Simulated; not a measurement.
`[BH2][Al]([NH2])[NH2]` + `OC1CC1` → `BC1(O)CC1` + `[NH2][AlH][NH2]`  (formal exchange of groups at a B–Al bond)

Computed with an electronic-structure code on PBE0-D4/def2-TZVP structures; ΔE is electronic, products minus reactants. CCSD(T)/CBS is the MP2 limit (def2-TZVPP, def2-QZVPP) plus CCSD(T) − MP2 in def2-TZVPP, frozen cores. This one scheme is used for every species. Functionals use def2-TZVPP. B3LYP here is the variant with VWN-RPA as its local correlation; programs differ in this. Each species was taken in one conformer, which may not be the lowest.

Question: Is it downhill or uphill in electronic energy at CCSD(T)/CBS, and by how much? (Best estimate.)

Answer: The calculation gave: Downhill: ΔE = -64.1 kJ/mol.

Question: What do these levels give: r2SCAN-D4, PBE0-D4, PBE, B3LYP, CCSD(T)/def2-TZVPP, HF/def2-QZVPP? (Estimate.)

Answer: The calculation gave: r2SCAN-D4 -76.4, PBE0-D4 -68.3, PBE -73.0, B3LYP -57.7, CCSD(T)/def2-TZVPP -63.3, HF/def2-QZVPP -27.1 kJ/mol.

Largest T1 diagnostic among the species: 0.011.

From PBE to PBE0 (25 % exact exchange), in def2-TZVPP and without D4, ΔE moves by +6.7 kJ/mol. The D4 term adds −4.4 kJ/mol with B3LYP and −2.1 kJ/mol with PBE0; it sums over pairs of atoms, weighted by their polarisabilities, and B3LYP, whose exchange is more repulsive, gets the larger term.

Wall-clock times of runs on species here (8 to 12 atoms): PBE0-D4/def2-TZVPP single point (4 runs), 1.1 to 3.1 s each on 2 to 4 threads; CCSD(T)/def2-QZVPP single point, 8.8 min on 4 threads. They ran on various Arm Neoverse and Intel Xeon processors. The hosts were shared with other jobs. The program was a development build.
